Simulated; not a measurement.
Reaction (cleavage of the Ge–B bond): `[BH2][GeH2][CH2][SiH3]` + NH₃ → `[NH2][GeH2][CH2][SiH3]` + BH₃

Computed with an electronic-structure code on PBE0-D4/def2-TZVP structures; ΔE is electronic, products minus reactants. CCSD(T)/CBS is the MP2 limit (def2-TZVPP, def2-QZVPP) plus CCSD(T) − MP2 in def2-TZVPP, frozen cores. This one scheme is used for every species. DFT in def2-TZVPP. For Ge outer-core shells are correlated without core-valence functions, which leaves a few kJ/mol of doubt a bond. Scalar relativity is left out up to krypton. One conformer a species, not always the lowest.

`[BH2][GeH2][CH2][SiH3]`:

Cartesian coordinates in Å:
```
B 1.932 -0.237 -1.243
Ge 0.277 0.942 -0.920
C -1.206 -0.036 -0.074
Si -0.785 -0.594 1.656
H 1.835 -1.427 -1.306
H 3.009 0.250 -1.415
H 0.599 2.188 -0.068
H -0.189 1.462 -2.303
H -1.432 -0.906 -0.697
H -2.095 0.599 -0.058
H -0.590 0.584 2.544
H -1.845 -1.457 2.246
H 0.489 -1.369 1.640
```

NH₃:

Z-matrix (Å, degrees):
```
N
H 1 1.013
H 1 1.013 2 107.1
H 1 1.013 2 107.1 3 -114.5
```

`[NH2][GeH2][CH2][SiH3]`:

```xyz
13

N    -0.147    1.272    1.449
Ge    0.347   -0.495    1.261
C    -0.212   -1.047   -0.527
Si   -0.011    0.307   -1.806
H    -1.144    1.427    1.515
H     0.299    1.749    2.219
H     1.880   -0.515    1.393
H    -0.268   -1.434    2.330
H    -1.256   -1.370   -0.495
H     0.382   -1.918   -0.817
H     1.340    0.920   -1.717
H    -0.171   -0.260   -3.176
H    -1.040    1.363   -1.628
```

BH₃:

```xyz
4

B     0.000    0.000    0.000
H    -0.342    0.188    1.128
H    -0.296   -1.016   -0.552
H     0.638    0.828   -0.576
```

```json
{"level": "PBE-D4", "ΔE (kcal/mol)": "0.4"}
{"level": "ωB97X-V", "ΔE (kcal/mol)": "-3.1"}
```

Task: What does CCSD(T)/CBS give? (Best estimate.)

Result: Computed: -1.9 kcal/mol. The listed levels differ from it by 2.3, -1.2 kcal/mol.

Largest T1 diagnostic among the species: 0.011.

In def2-TZVPP, CCSD(T) changes the Hartree–Fock value by +3.4 kcal/mol (the triples alone add +0.2 kcal/mol) and MP2 changes it by +2.1 kcal/mol. From PBE to PBE0 (25 % exact exchange), in def2-TZVPP and without D4, ΔE moves by −1.1 kcal/mol.

CCSD(T)/CBS has its own doubt, a few kJ/mol and more with outer-core shells, so smaller differences from it don't rank the levels.

Wall times of runs on species here (4 to 13 atoms): PBE0-D4/def2-TZVPP single point (4 runs), 0.45 to 4.4 s each on 2 to 4 threads; PBE-D4/def2-TZVPP single point (4 runs), 0.65 to 3.3 s each on 2 to 4 threads; PBE0-D4/def2-TZVP vibrational analysis (2 runs), 3.5 to 7.5 s each on 2 threads; CCSD(T)/def2-QZVPP single point (2 runs), 4.6 to 10 s each on 2 threads; MP2/def2-QZVPP single point (2 runs), 28 to 36 s each on 4 threads; CCSD(T)/def2-TZVPP single point (4 runs), 0.85 s to 5.2 min each on 2 to 4 threads. They ran on various AMD EPYC and Arm Neoverse processors (where recorded). Some hosts were shared, and the program was a development build.
